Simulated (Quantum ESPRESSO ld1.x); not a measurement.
Q: Fr67+, configuration [Ar] 3d2 (the NIST ground configuration). Method: non-relativistic Kohn-Sham, LDA (Slater exchange, VWN5 correlation), spin-unpolarised, spherical densities, point nucleus; relativity is left out, which matters for an element this heavy; computed with ld1.x of Quantum ESPRESSO 7.5. Some entries of the table are withheld. Estimate them.

| orbital | occ. | eigenvalue (eV) | <r^2> (bohr^2) | r(max) (bohr) |
|---|---|---|---|---|
| 1s | 2 | (1) | 0.0004042 | 0.012 |
| 2s | 2 | -20298.240 | 0.006125 | 0.062 |
| 2p | 6 | -19821.853 | 0.004497 | (2) |
| 3s | 2 | (3) | (4) | (5) |
| 3p | 6 | -7930.959 | (6) | 0.152 |
| 3d | 2 | -7610.943 | 0.02222 | 0.118 |

A: 
(1) 1s eigenvalue (eV): -94514.245
(2) 2p r(max) (bohr): 0.048
(3) 3s eigenvalue (eV): -8126.590
(4) 3s <r^2> (bohr^2): 0.03349
(5) 3s r(max) (bohr): 0.164
(6) 3p <r^2> (bohr^2): 0.03017

Cost: the calculation behind this took 1.2 s (wall time) on one thread (processor not recorded).
